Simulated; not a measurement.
Reactions of `B[SiH](F)Cl`.

Calculated with an electronic-structure code (gas phase, PBE0-D4/def2-TZVP geometries, no zero-point term in ΔE). CCSD(T)/CBS adds triple-zeta CCSD(T) − MP2 to the extrapolated MP2 energy (def2 sets, frozen cores). This one scheme is used for every species. Functionals use def2-TZVPP. For Ga outer-core shells are correlated without core-valence functions, which leaves a few kJ/mol of doubt a bond. Scalar relativity is left out up to krypton. Each species was taken in one conformer, which may not be the lowest.

```tsv
reaction	CCSD(T)/CBS(def2) (kJ/mol)
`B[SiH](F)Cl` + `C=C(F)SC` → `F[SiH](F)Cl` + `BC(=C)SC`	-278
`B[SiH](F)Cl` + `N=CC[SiH3]` → `B[SiH](F)CC=N` + `[SiH3]Cl`	5
`B[SiH](F)Cl` + `[OH][GaH2]` → `B[O][GaH2]` + `F[SiH2]Cl`	?
`B[SiH](F)Cl` + `N[SiH2][SiH](O)S` → `B[SiH](F)[SiH2]N` + `O[SiH](S)Cl`	0
```

(1) Fill in the missing values. (An estimate is asked.)

Largest T1 diagnostic: 0.016, for `B[O][GaH2]`.

## Answers

(1) Computed: `B[SiH](F)Cl` + `[OH][GaH2]` → `B[O][GaH2]` + `F[SiH2]Cl`: -156.6 kJ/mol.

Wall times of runs on species here: PBE0-D4/def2-TZVP vibrational analysis (9 runs), 13 s to 2.5 min each. They ran on 2 to 4 threads of various AMD EPYC, Arm Neoverse and Intel Xeon processors (where recorded). Some shared hosts; development build.
